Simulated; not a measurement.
The seaborgium ion Sg+, 105 electrons, occupied as [Rn] 5f14 6d3 7s2.

All-electron calculation, scalar-relativistic Kohn-Sham, PBE, spin-polarised, spherical densities, point nucleus; open shells are filled with parallel spins first (spin-orbit coupling, left out, can overturn this in heavy ions). Program: a radial shooting solver on a logarithmic mesh with Libxc functionals.

Energy parts (hartree):
| part | energy |
|---|---|
| total | -40534.0038 |
| kinetic | 51909.2133 |
| electron-nucleus | -106472.6140 |
| Hartree | 14644.4280 |
| exchange-correlation | -615.0311 |

Orbitals (lengths in bohr, moments of r in powers of bohr):
orbital,occ.,eigenvalue (hartree),<r^2>
1s up,1,-6120.378,0.0001686
1s down,1,-6120.378,0.0001686
2s up,1,-1213.492,0.002473
2s down,1,-1213.490,0.002473
2p up,3,-941.0390,0.002455
2p down,3,-941.0369,0.002455
3s up,1,-320.0126,0.01599
3s down,1,-320.0120,0.01599
3p up,3,-246.7948,0.01854
3p down,3,-246.7942,0.01854
3d up,5,-197.9940,0.01569
3d down,5,-197.9925,0.01569
4s up,1,-88.52742,0.07189
4s down,1,-88.52563,0.07189
4p up,3,-64.82747,0.08874
4p down,3,-64.82587,0.08873
4d up,5,-46.22924,0.09570
4d down,5,-46.22730,0.09570
4f up,7,-28.17142,0.08821
4f down,7,-28.16962,0.08820
5s up,1,-21.72601,0.2847
5s down,1,-21.72156,0.2847
5p up,3,-14.00102,0.3768
5p down,3,-13.99734,0.3768
5d up,5,-7.43328,0.4967
5d down,5,-7.42977,0.4963
5f up,7,-1.42822,0.8873
5f down,7,-1.41634,0.8739
6s up,1,-3.69722,1.299
6s down,1,-3.67378,1.287
6p up,3,-1.83116,2.110
6p down,3,-1.78314,2.080
6d up,3,-0.46028,5.338
6d down,0,-0.39488,5.624
7s up,1,-0.54632,8.474
7s down,1,-0.49003,8.990
7p up,0,-0.26260,17.34
7p down,0,-0.23297,19.23

The highest occupied level is 6d up at -12.525 eV. Spin moment in Bohr magnetons: 3.

The calculation behind this took 0.41 s on one thread (processor not recorded).
